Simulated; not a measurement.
Reactions of `O[SiH2][AlH][Cl]`.

Gas-phase electronic energies from the program, PBE0-D4/def2-TZVP geometries. CCSD(T)/CBS adds triple-zeta CCSD(T) − MP2 to the extrapolated MP2 energy (def2 sets, frozen cores). This one scheme is used for every species, atoms too. DFT in def2-TZVPP. No spin–orbit coupling; open shells (•) take unrestricted orbitals. Spin–orbit coupling would lower the free atoms: a little for Al, Cl, O, Si. Bonds to Ge are less sure, by a few kJ/mol each and by 10 to 20 or more in all where they break to atoms, as the def2 sets lack core-valence functions. Scalar relativity is left out up to krypton. One conformer a species, not always the lowest. Close contacts that the SMILES don't draw, and that count in the energies: Al···F 2.02 Å in `FC[SiH2][AlH][Cl]`.

| reaction | CCSD/CBS(def2) (kcal/mol) | ωB97X-V (kcal/mol) | ωB97M-V (kcal/mol) |
| --- | --- | --- | --- |
| `O[SiH2][AlH][Cl]` + H₂O → `[OH][AlH][Cl]` + silanol | -35.8 | -35.3 | -36.7 |
| `O[SiH2][AlH][Cl]` + H–F → `F[SiH2][AlH][Cl]` + H₂O | -9.9 | -9.7 | -9.4 |
| `O[SiH2][AlH][Cl]` + `CC(C)N` → `CC(C)[NH][AlH][Cl]` + silanol | -25.2 | -24.2 | -25.7 |
| `O[SiH2][AlH][Cl]` + NH₃ → `[NH2][AlH][SiH2]O` + HCl | 18.0 | 17.9 | 18.0 |
| `O[SiH2][AlH][Cl]` + `FC[SiH3]` → `FC[SiH2][AlH][Cl]` + silanol | -8.1 | -8.1 | -9.3 |
| `O[SiH2][AlH][Cl]` + `N[Si](O)(Cl)Cl` → `O[SiH2]N[Si](O)(Cl)Cl` + `[AlH2][Cl]` | -20.5 | -19.9 | -21.6 |
| `O[SiH2][AlH][Cl]` + fluoromethane → `FC[SiH2][AlH][Cl]` + H₂O | 17.5 | 17.1 | 15.8 |
| `O[SiH2][AlH][Cl]` + GeH₄ → `[Cl][AlH][GeH3]` + silanol | -8.7 | -7.1 | -8.3 |
| `O[SiH2][AlH][Cl]` + `F[Si](S)(Cl)Cl` → `O[SiH2]S[Si](F)(Cl)Cl` + `[AlH2][Cl]` | -20.1 | -20.0 | -21.7 |
| `O[SiH2][AlH][Cl]` → Al• + Cl• + 4 H• + O• + Si• | 590.0 | 598.4 | 595.2 |

Give the CCSD(T)/CBS values in the same order. (Best estimate.)

The calculation gave: -35.1, -9.5, -25.1, 17.8, -8.8, -20.5, 16.3, -8.4, -20.5, 597.8 kcal/mol.

Largest T1 diagnostic: 0.018, for Al•.

Wall times of runs on species here (2 to 15 atoms): PBE0-D4/def2-TZVPP single point (21 runs), 0.15 to 10 s each on 2 to 4 threads, plus one NVIDIA H100 GPU for 3 of the runs; PBE0-D4/def2-TZVP vibrational analysis (15 runs), 0.8 s to 2.4 min each on 2 to 4 threads. They ran on various AMD EPYC, Arm Neoverse and Intel Xeon processors (where recorded). Some hosts and some GPUs were shared, and the program was a development build.
